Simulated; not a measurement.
Np IV, configuration [Hg] 5f4 6p5.75 7p0.25 (fractional occupations, a model configuration). Calculated with a radial shooting solver on a logarithmic mesh with Libxc functionals: scalar-relativistic Kohn-Sham, BLYP, spin-polarised, spherical densities, point nucleus; open shells are filled with parallel spins first (spin-orbit coupling, left out, can overturn this in heavy ions).

Normalised radial functions P(r) = r R(r), r in bohr:

| r | 6s down | 5f down | 7p up |
|---|---|---|---|
| 0.001928 | 0.1008 | 0.0000 | 0.0029 |
| 0.002655 | 0.1161 | 0.0000 | 0.0048 |
| 0.003657 | 0.1285 | 0.0000 | 0.0078 |
| 0.004996 | 0.1334 | 0.0000 | 0.0125 |
| 0.00688 | 0.1247 | 0.0000 | 0.0199 |
| 0.009474 | 0.0944 | 0.0001 | 0.0305 |
| 0.01305 | 0.0357 | 0.0003 | 0.0447 |
| 0.01797 | -0.0501 | 0.0010 | 0.0607 |
| 0.02455 | -0.1417 | 0.0030 | 0.0729 |
| 0.0338 | -0.1982 | 0.0087 | 0.0713 |
| 0.04655 | -0.1534 | 0.0233 | 0.0418 |
| 0.06411 | 0.0216 | 0.0577 | -0.0197 |
| 0.08758 | 0.2282 | 0.1252 | -0.0853 |
| 0.1206 | 0.2519 | 0.2397 | -0.0952 |
| 0.1661 | -0.0486 | 0.3776 | -0.0007 |
| 0.2287 | -0.3741 | 0.4529 | 0.1255 |
| 0.315 | -0.1914 | 0.3385 | 0.1070 |
| 0.4303 | 0.3801 | -0.0091 | -0.0845 |
| 0.5926 | 0.5089 | -0.4882 | -0.2104 |
| 0.8161 | -0.1941 | -0.8405 | -0.0328 |
| 1.124 | -0.9178 | -0.8985 | 0.2705 |
| 1.535 | -0.9353 | -0.7235 | 0.3025 |
| 2.114 | -0.4907 | -0.4553 | -0.0531 |
| 2.912 | -0.1368 | -0.2207 | -0.4909 |
| 4.01 | -0.0181 | -0.0756 | -0.5975 |
| 5.522 | -0.0009 | -0.0151 | -0.3456 |
| 7.544 | 0.0000 | -0.0015 | -0.0979 |
| 10.39 | 0.0000 | 0.0000 | -0.0106 |

6s down: eigenvalue -72.689 eV, 5 radial nodes at r = 0.0151, 0.0621, 0.160, 0.351, 0.761 bohr, <r> = 1.43 bohr, 90 % of the charge inside 2.03 bohr. 5f down (empty): eigenvalue -26.789 eV, 1 radial node at r = 0.428 bohr, <r> = 1.36 bohr, 90 % of the charge inside 2.18 bohr. 7p up: eigenvalue -17.115 eV, 5 radial nodes at r = 0.0586, 0.166, 0.381, 0.844, 2.04 bohr, <r> = 3.93 bohr, 90 % of the charge inside 5.52 bohr.

Cost: the run behind this took 0.51 s of wall time on one thread (processor not recorded).
